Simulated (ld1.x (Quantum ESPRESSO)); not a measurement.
## Pseudopotential generation for astatine (At): PAW, PBE, fully relativistic.

| Property | Result |
| --- | --- |
| Element | astatine |
| Generator | ld1.x (Quantum ESPRESSO) 7.5 |
| Type | PAW |
| Functional | PBE |
| Relativity | fully relativistic |
| Frozen core | [Kr] 4d10 4f14 |
| Valence charge | 25 |
| Reference configuration | 5s2 5p6 5d10 6s1 6p6 |
| Partial waves | 5s (bound): rcut 1.05, rcutus 1.35 bohr; 6s (bound): rcut 1.05, rcutus 1.35 bohr; 5p (bound): rcut 1.15, rcutus 1.30 bohr; 6p (bound): rcut 1.15, rcutus 1.30 bohr; 5d (bound): rcut 1.25, rcutus 1.50 bohr; 5d channel at -2.3 Ry: rcut 1.25, rcutus 1.50 bohr; 5f channel at -0.05 Ry: rc 1.20 bohr |
| Local potential | the f channel |
| Core correction | Bessel-smoothed model core inside 1.20 bohr |
| Augmentation charge | PSQ, inside the norm-conserving radii |

Open shells are filled in proportion to 2j + 1 (rel_dist='average').

All-electron outer shells of the reference configuration (PBE, scalar-relativistic, ld1.x):

| shell | level (eV) | outermost node (bohr) | outermost maximum (bohr) |
| --- | --- | --- | --- |
| 4d | -490.40 | 0.18 | 0.37 |
| 4f | -196.21 | – | 0.33 |
| 5s | -188.21 | 0.43 | 0.74 |
| 5p | -118.49 | 0.46 | 0.82 |
| 5d | -41.17 | 0.49 | 0.96 |
| 6s | -20.31 | 0.93 | 1.70 |
| 6p | -7.29 | 1.07 | 2.16 |

Does the generator finish with these settings?

No. ld1.x (Quantum ESPRESSO) 7.5 stopped with "find_q: problem finding q": no Bessel wave vectors were found for the pseudised augmentation function at its matching radius.

Timing: the run behind this lasted 0.21 s of wall time on one thread (processor not recorded).
